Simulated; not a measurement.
Ionisation ladder of thulium, from Tm XVIII to Tm XXX. Each ion is in the ground configuration listed by NIST, and IE = E(next ion) - E(this ion). Method: scalar-relativistic Kohn-Sham, PBE, spin-polarised, spherical densities, point nucleus; open shells are filled with parallel spins first (spin-orbit coupling, left out, can overturn this in heavy ions); computed with a radial shooting solver on a logarithmic mesh with Libxc functionals.

Tm XVIII: configuration [Kr] 4d10 4f6; E (hartree) -13466.1076; IE, Delta-SCF (eV) 408.11; -e(HOMO) (eV) 389.45; HOMO 4f up; <r> HOMO (bohr) 0.562; IE, NIST (eV) 424; kind theory; error (eV) -15.9
Tm XIX: configuration [Kr] 4d10 4f5; E (hartree) -13451.1097; IE, Delta-SCF (eV) 446.26; -e(HOMO) (eV) 427.00; HOMO 4f up; <r> HOMO (bohr) 0.550; IE, NIST (eV) 460; kind theory; error (eV) -13.7
Tm XX: configuration [Kr] 4d10 4f4; E (hartree) -13434.7098; IE, Delta-SCF (eV) 485.60; -e(HOMO) (eV) 465.76; HOMO 4f up; <r> HOMO (bohr) 0.539; IE, NIST (eV) 496; kind theory; error (eV) -10.4
Tm XXI: configuration [Kr] 4d10 4f3; E (hartree) -13416.8645; IE, Delta-SCF (eV) 526.07; -e(HOMO) (eV) 505.67; HOMO 4f up; <r> HOMO (bohr) 0.528; IE, NIST (eV) 530; kind theory; error (eV) -3.9
Tm XXII: configuration [Kr] 4d10 4f2; E (hartree) -13397.5319; IE, Delta-SCF (eV) 567.64; -e(HOMO) (eV) 546.71; HOMO 4f up; <r> HOMO (bohr) 0.518; IE, NIST (eV) 570; kind theory; error (eV) -2.4
Tm XXIII: configuration [Kr] 4d10 4f1; E (hartree) -13376.6713; IE, Delta-SCF (eV) 610.29; -e(HOMO) (eV) 588.84; HOMO 4f up; <r> HOMO (bohr) 0.509; IE, NIST (eV) 603; kind theory; error (eV) +7.3
Tm XXIV: configuration [Kr] 4d10; E (hartree) -13354.2437; IE, Delta-SCF (eV) 829.89; -e(HOMO) (eV) 808.88; HOMO 4d; <r> HOMO (bohr) 0.507; IE, NIST (eV) 825; kind theory; error (eV) +4.9
Tm XXV: configuration [Kr] 4d9; E (hartree) -13323.7458; IE, Delta-SCF (eV) 873.04; -e(HOMO) (eV) 851.80; HOMO 4d down; <r> HOMO (bohr) 0.502; IE, NIST (eV) 866; kind theory; error (eV) +7.0
Tm XXVI: configuration [Kr] 4d8; E (hartree) -13291.6621; IE, Delta-SCF (eV) 916.67; -e(HOMO) (eV) 895.21; HOMO 4d down; <r> HOMO (bohr) 0.497; IE, NIST (eV) 911; kind theory; error (eV) +5.7
Tm XXVII: configuration [Kr] 4d7; E (hartree) -13257.9751; IE, Delta-SCF (eV) 960.72; -e(HOMO) (eV) 939.07; HOMO 4d down; <r> HOMO (bohr) 0.493; IE, NIST (eV) 958; kind theory; error (eV) +2.7
Tm XXVIII: configuration [Kr] 4d6; E (hartree) -13222.6694; IE, Delta-SCF (eV) 1005.1; -e(HOMO) (eV) 983.32; HOMO 4d down; <r> HOMO (bohr) 0.488; IE, NIST (eV) 1004; kind theory; error (eV) +1.1
Tm XXIX: configuration [Kr] 4d5; E (hartree) -13185.7318; IE, Delta-SCF (eV) 1062.1; -e(HOMO) (eV) 1039.5; HOMO 4d up; <r> HOMO (bohr) 0.483; IE, NIST (eV) 1050; kind theory; error (eV) +12.1
Tm XXX: configuration [Kr] 4d4; E (hartree) -13146.6995; IE, Delta-SCF (eV) 1108.6; -e(HOMO) (eV) 1085.8; HOMO 4d up; <r> HOMO (bohr) 0.479; IE, NIST (eV) 1110; kind theory; error (eV) -1.4

Reference values: NIST Atomic Spectra Database (exp. = measured, semi-emp. = semi-empirical, theory = theoretical value adopted there). The ionisation energy per charge of the ion left behind rises most, in proportion, at Tm XXIV ([Kr] 4d10), from 26.534 to 34.579 eV. Open shells are spherical and high-spin; term and fine-structure splittings are not resolved. Spin-orbit splitting is averaged out at the scalar-relativistic level.

Cost: 14 timed runs behind this needed 0.18 to 3.3 s of wall time each (median 0.18 s), on one thread (processor not recorded).
